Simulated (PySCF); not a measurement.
How methods differ on the ionisation energy of Th⁵⁸⁺

Th⁵⁸⁺ [Ar] 3d10 4s2 4p2 [4p1/2^2, M_J = 0] → Th⁵⁹⁺ [Ar] 3d10 4s2 4p1 [4p1/2^1, M_J = 1/2], as a difference of total energies. Computed with PySCF 2.14 in an uncontracted even-tempered set (16 s from 9.9 bohr⁻², ratio 2.8; 14 p from 13 bohr⁻², ratio 2.8; 8 d from 23 bohr⁻², ratio 2.8; 4 f from 53 bohr⁻², ratio 3), with the two-component X2C-1e Hamiltonian. Correlated levels: [Ne] frozen; the 78 highest virtual spinors dropped. "Screened" scales the spin-orbit matrix elements by Boettger's factors to mimic the two-electron term; Breit and QED terms are absent.

```
                    method  ionisation energy (eV)
           GHF (spin-free)                  3742.6
          GMP2 (spin-free)                  3743.7
 GHF (screened spin-orbit)                  3932.8
GMP2 (screened spin-orbit)                  3934.4
```

Breit and QED terms and the two-electron picture change are absent.

The spin-free rows relax to the high-spin LS determinant and lack the spin-orbit shift.

The labels give the starting determinants; with spin-orbit coupling the two ends relaxed to ⟨J²⟩ = 0.00, ⟨L²⟩ = 1.43, ⟨S²⟩ = 1.43 and ⟨J²⟩ = 0.75, ⟨L²⟩ = 2.13, ⟨S²⟩ = 0.88.

For comparison: 3943 ± 6 eV (theoretical estimate listed by NIST; NIST Atomic Spectra Database, ionization energies).
